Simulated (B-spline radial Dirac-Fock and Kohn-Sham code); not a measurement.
**Diagram lines of Cf**

System: atomic californium, configuration [Rn] 5f10 7s2.

Input of the calculation (task.json; shells as n, l, electrons):

```json
{"items": [{
  "Z": 98,
  "q": 0,
  "cfg": [[1, 0, 2], [2, 0, 2], [2, 1, 6], [3, 0, 2], [3, 1, 6], [3, 2, 10], [4, 0, 2], [4, 1, 6], [4, 2, 10], [4, 3, 14], [5, 0, 2], [5, 1, 6], [5, 2, 10], [5, 3, 10], [6, 0, 2], [6, 1, 6], [7, 0, 2]],
  "A": 251,
  "rrms": 5.8435,
  "do": ["binding"],
  "screen": [6, 2]
}]}
```

Run with: `python xray_run.py task.json out`

These are calculated numbers from a B-spline atomic structure program; the model is Dirac-Fock (average of configuration) total-energy differences with a finite nucleus, the Breit interaction including its frequency dependence, and self-energy and vacuum-polarisation corrections. A line energy is the difference of two single-hole energies; the list is a selection of electric-dipole transitions between resolved j subshells. The model has no electron correlation.

```tsv
line	energy (eV)	wavelength (Å)	tabulated (eV)	difference (eV)
K-P3	134914.3	0.091898	–	–
K-P2	134900.9	0.091908	–	–
K-O3	134675.9	0.092061	–	–
K-O2	134592.9	0.092118	–	–
K-N3	133638.5	0.092776	133647.0	-8.5
K-N2	133305.4	0.093008	133319.0	-13.6
K-M3	129809.3	0.095513	129823.0	-13.7
K-M2	128581.0	0.096425	128594.0	-13.0
K-L3	115029.7	0.10778	115032.0	-2.3
K-L2	109827.5	0.11289	109831.0	-3.5
L1-P3	25998.6	0.47689	–	–
L1-P2	25985.2	0.47713	–	–
```

The tabulated energies are for the element in its standard state (xraylib 4.2 line table). The largest relative deviation is 0.01 %.
